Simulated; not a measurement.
Values are calculated unless marked as measured or tabulated.
P3+, 12 electrons, occupied as [Ne] 3s2. Level of theory: non-relativistic Kohn-Sham, LDA (Slater exchange, Perdew-Wang correlation), spin-unpolarised, spherical densities, point nucleus (a radial shooting solver on a logarithmic mesh with Libxc functionals).

Normalised radial functions P(r) = r R(r), r in bohr:

r,2s,3s,3p
0.006176,0.1714,0.0601,0.0013
0.007851,0.2123,0.0745,0.0021
0.01006,0.2630,0.0922,0.0034
0.01279,0.3204,0.1123,0.0054
0.01639,0.3880,0.1360,0.0086
0.021,0.4620,0.1619,0.0136
0.0267,0.5354,0.1875,0.0211
0.03421,0.6053,0.2117,0.0328
0.04384,0.6562,0.2290,0.0502
0.05574,0.6702,0.2329,0.0745
0.07142,0.6254,0.2156,0.1094
0.09153,0.4956,0.1675,0.1558
0.1164,0.2702,0.0850,0.2117
0.1491,-0.0689,-0.0377,0.2772
0.1895,-0.4747,-0.1814,0.3393
0.2429,-0.9101,-0.3271,0.3859
0.3113,-1.2639,-0.4241,0.3914
0.3957,-1.4327,-0.4216,0.3339
0.5071,-1.3727,-0.2819,0.1917
0.6498,-1.1012,-0.0044,-0.0340
0.826,-0.7375,0.3405,-0.3042
1.059,-0.3888,0.6693,-0.5773
1.356,-0.1555,0.8507,-0.7636
1.724,-0.0462,0.8177,-0.7933
2.21,-0.0086,0.6001,-0.6537
2.809,-0.0010,0.3330,-0.4205
3.6,-0.0001,0.1270,-0.1950
4.613,0.0000,0.0312,-0.0614
5.864,0.0000,0.0048,-0.0127
7.515,0.0000,0.0004,-0.0014

2s: eigenvalue -210.62 eV, 1 radial node at r = 0.143 bohr, <r> = 0.522 bohr, 90 % of the charge inside 0.821 bohr. 3s: eigenvalue -45.632 eV, 2 radial nodes at r = 0.139, 0.652 bohr, <r> = 1.67 bohr, 90 % of the charge inside 2.47 bohr. 3p (empty): eigenvalue -35.551 eV, 1 radial node at r = 0.629 bohr, <r> = 1.83 bohr, 90 % of the charge inside 2.76 bohr.

The run behind this took 0.79 s of wall time on one thread (processor not recorded).
